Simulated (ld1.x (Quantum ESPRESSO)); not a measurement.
# Pseudopotential generation for neptunium (Np): TM, PBE, scalar-relativistic.

neptunium (Np), norm-conserving Troullier–Martins (Kleinman–Bylander form), made with ld1.x (Quantum ESPRESSO) 7.5 (PBE, scalar-relativistic). Core [Xe] 4f14 5d10, reference 5f4 6s2 6p6 6d0 7s0 7p0 (charge +3). Waves: 6p (bound): rc 2.80 bohr; 6d (bound, empty): rc 3.75 bohr; 5f (bound): rc 1.25 bohr; 6s (bound): rc 1.40 bohr. Local part: the s channel. Core correction: Bessel-smoothed model core, default radius (core density twice the valence density).

What the tests gave:

* Cutoffs needed: 140 Ry and 160 Ry (the cutoffs (Ry, on a coarse ladder) from which the occupation-weighted sum of valence levels, in a spherical-Bessel basis at the reference potential, stays within 10 and 1 mRy of its value at 400 Ry)
* Ghost test: no extra level below or beside the all-electron valence levels (p, d, f, s tested) (spherical-Bessel basis up to 400 Ry, 20 bohr box)
* Largest excitation error: +250 meV (all-electron minus pseudo) for 5f3 6s2 6p6 6d1 7s2 7p0, out of 7 test configurations

Generation and tests took about 2.5 s on one core of a shared server CPU.
